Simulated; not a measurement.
Computed with an electronic-structure code on PBE0-D4/def2-TZVP structures; ΔE is electronic, products minus reactants. CCSD(T)/CBS adds triple-zeta CCSD(T) − MP2 to the extrapolated MP2 energy (def2 sets, frozen cores). This one scheme is used for every species. Double bonds are as drawn, so ΔE can hold a change between cis and trans. DFT in def2-TZVPP. Each species was taken in one conformer, which may not be the lowest.

`F/C(=C/C(F)F)C(F)F` + H₂ → `F/C=C/C(F)F` + `FCF`  (hydrogenolysis of a C–C bond)

Is it downhill or uphill in electronic energy at CCSD(T)/CBS, and by how much? (Best estimate.)

The program gave: Downhill: ΔE = -55.4 kJ/mol.

What do these levels give: LDA (SPW92), r2SCAN, HF/def2-TZVPP, CCSD/def2-TZVPP, CCSD(T)/def2-TZVPP, HF/CBS(def2)? (Best estimate.)

The calculation gave: LDA (SPW92) -38.2, r2SCAN -50.2, HF/def2-TZVPP -82.2, CCSD/def2-TZVPP -61.2, CCSD(T)/def2-TZVPP -55.3, HF/CBS(def2) -82.8 kJ/mol.

What do rigid-rotor, harmonic-oscillator terms from PBE0-D4/def2-TZVP frequencies (298.15 K, 1 bar) make of the CCSD(T)/CBS value? (Best estimate.)

Computed: ΔZPE = +24.9 kJ/mol, ΔH = -35.8 kJ/mol, ΔS = 40 J/(mol·K), ΔG = -47.8 kJ/mol. Modes under 50 cm⁻¹ make the entropy rough.

Largest T1 diagnostic among the species: 0.012.

From r2SCAN to r2SCAN0 (25 % exact exchange), in def2-TZVPP and without D4, ΔE moves by −6.3 kJ/mol. At CCSD(T), def2-SVP lies +4.8 kJ/mol from the extrapolated value and def2-TZVPP +0.1 kJ/mol.

Wall-clock times of runs on species here (2 to 12 atoms): PBE0-D4/def2-TZVPP single point (4 runs), 0.05 to 9.6 s each on 2 to 4 threads, plus one NVIDIA H100 GPU for one of the runs; PBE0-D4/def2-TZVP vibrational analysis (4 runs), 0.15 s to 2.7 min each on 2 to 4 threads, plus one NVIDIA H100 GPU for one of the runs. They ran on AMD EPYC 7R13 or Arm Neoverse V2 (where recorded). Some hosts and some GPUs were shared, so the times are rough. The program was a development build.
